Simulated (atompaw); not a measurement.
**An all-electron radial function and its pseudo partner (neptunium (Np))**

Columns: radius, all-electron u(r) and pseudo u(r) of the 5f shell (level -1.55 eV) of neptunium in the configuration [Xe] 4f14 5d10 5f5 6s2 6p6 6d0 7s2 7p0; LDA (PW92), scalar-relativistic, PAW (atompaw) scheme, atompaw 4.2.0.5.

```tsv
r (bohr)	all-electron	pseudo
0.104	-0.1694	0.0000
0.208	-0.4164	0.0000
0.312	-0.3239	0.0003
0.415	-0.0402	0.0008
0.519	0.2686	0.0019
0.623	0.5200	0.0041
0.727	0.6944	0.0076
0.831	0.7992	0.0130
0.935	0.8502	0.0208
1.038	0.8632	0.0316
1.142	0.8509	0.0462
1.246	0.8224	0.0651
1.350	0.7846	0.0886
1.454	0.7417	0.1169
1.558	0.6968	0.1499
1.662	0.6520	0.1868
1.765	0.6088	0.2261
1.869	0.5671	0.2664
1.973	0.5277	0.3047
2.077	0.4909	0.3377
2.181	0.4566	0.3622
2.285	0.4249	0.3752
2.388	0.3958	0.3753
2.492	0.3687	0.3634
2.596	0.3438	0.3434
2.700	0.3209	0.3209
```

Problem. How many radial nodes do the two functions have?

Solution. The all-electron 5f function has n − l − 1 = 1; the pseudo-wave has 0, since the states of the same l below it are removed with the core.

Problem. Where does each function peak?

Solution. Outermost all-electron maximum near 1.04 bohr, pseudo maximum near 2.39 bohr (to the table’s step).

Problem. Is the pseudo-wave norm-conserving?

Solution. No, it belongs to a PAW set: the norm inside the radius is not constrained, and the difference is carried by the augmentation charge.

Timing: the atompaw run behind this took 31 s of wall time on one thread (processor not recorded).
